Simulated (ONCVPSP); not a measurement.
## Pseudopotential generation for lead (Pb): ONCV, PBE, non-relativistic.

| Quantity | Value |
| --- | --- |
| Element | Pb (Z = 82) |
| Generator | ONCVPSP 4.0.1 |
| Type | optimised norm-conserving Vanderbilt (ONCV) |
| Functional | PBE |
| Relativity | non-relativistic |
| Frozen core | [Xe] 4f14 5d10 |
| Valence charge | 4 |
| Reference configuration | 6s2 6p1 (charge +1) |
| Partial waves | 6s: rc 1.75 bohr, ncon 4, nbas 7, qcut 3 1/bohr, 3 projectors, debl 2.2 Ha; 6p: rc 1.75 bohr, ncon 4, nbas 7, qcut 4.5 1/bohr, local |
| Local potential | the p channel |
| Core correction | Teter function, fcfact 3, rcfact 1 |

All-electron outer shells of the reference configuration (PBE, non-relativistic, ld1.x):

```csv
shell,level (eV),outermost node (bohr),outermost maximum (bohr)
5p,-87.53,0.51,0.92
5d,-31.98,0.53,1.06
6s,-16.29,1.13,2.18
6p,-9.91,1.23,2.60
```

(1) Is a potential produced?

Answers

(1) No. ONCVPSP 4.0.1 stopped with "optimize: ERROR ps0norm > uunorm, code will stop": the continuity conditions at rc already need more norm inside rc than the all-electron wave has, so norm conservation cannot be met. It happened in the s channel.

Time and hardware: the ONCVPSP run behind this lasted 0.26 s of wall time on one thread (processor not recorded).
